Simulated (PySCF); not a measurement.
These 3 structures share the formula C3H2BrNO. The calculation used PySCF, PBE0-D3(BJ)/def2-SVP geometry optimisation, gas phase. Energies are electronic, without zero-point or thermal terms, for one conformer each. No frequencies were run at this level. Point groups hold within 0.08 Å.

Task: Order them by energy at this level, lowest first, and give relative energies in kcal/mol.
A. `Brc1cocn1`
B. `c1nc(oc1)Br`
C. `Brc1ccno1`

Result: A (0.0), B (1.4), C (25.7).

As drawn, the highest has an N–O linkage, which the lowest lacks. Neighbours under 2.5 kcal/mol apart (Brc1cocn1 and Brc1ncco1) can change places with a better method, another conformer or zero-point energy.

```
   SMILES       E (Eh)  E rel (kcal/mol)  dipole (D)  point group     A, B, C (MHz)
Brc1cocn1  -2818.56773               0.0        2.07           Cs  9864, 1315, 1160
Brc1ncco1  -2818.56555               1.4        2.00           Cs  9738, 1399, 1223
Brc1ccno1  -2818.52678              25.7        2.73           Cs  9820, 1349, 1186
```

Task: How do the relative energies change in single points at PBE0/pcSseg-1 (no added dispersion term) on the same geometries?

Result: 
```
   SMILES  PBE0-D3(BJ)/def2-SVP (kcal/mol)  PBE0/pcSseg-1 (kcal/mol)  shift
Brc1cocn1                              0.0                       0.0    0.0
Brc1ncco1                              1.4                       1.5   +0.1
Brc1ccno1                             25.7                      24.7   -1.0
```

Each column counts from its own lowest isomer. The order is unchanged; the largest shift is 1.0 kcal/mol.

Task: As an exercise, what shares would exp(−E/RT) give at 1000 K from these electronic energies alone (no entropy, no degeneracies)?

Result: RT = 1.987 kcal/mol: Brc1cocn1 66.5 %, Brc1ncco1 33.5 %, Brc1ccno1 under 0.1 %.

Wall time of the runs with 8 atoms in the input: PBE0/pcSseg-1 NMR shielding (3 runs), 11 to 13 s each; PBE0-D3(BJ)/def2-SVP geometry optimisation (3 runs), 23 to 51 s each. They ran on one thread of Arm Neoverse V1 (where recorded). The times give a sense of scale, and aren't a controlled comparison. Some hosts were shared with other jobs, which can slow a run.
